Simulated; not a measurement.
Species: the lanthanum ion La3+. Configuration: [Xe] (the NIST ground configuration). Method: Dirac Kohn-Sham, PBE, spin-unpolarised, spherical densities, finite nucleus; Fermi nuclear charge, rms radius 4.855 fm; computed with a radial shooting solver on a logarithmic mesh with Libxc functionals.

Spin-orbit splittings of the eigenvalues, e(l+1/2) - e(l-1/2), with zeta = 2 splitting/(2l+1) and mean radii in bohr:

| shell | occ. | splitting (eV) | zeta (eV) | <r> j=l-1/2 | <r> j=l+1/2 |
|---|---|---|---|---|---|
| 2p | 6 | 413.1 | 275.4 | 0.08991 | 0.09601 |
| 3p | 6 | 80.52 | 53.68 | 0.2747 | 0.2867 |
| 3d | 10 | 17.23 | 6.891 | 0.2577 | 0.2615 |
| 4p | 6 | 17.14 | 11.42 | 0.6745 | 0.7014 |
| 4d | 10 | 2.977 | 1.191 | 0.7616 | 0.7712 |
| 5p | 6 | 2.645 | 1.763 | 1.709 | 1.778 |

Run time: the calculation behind this took 0.13 s on one thread (processor not recorded).
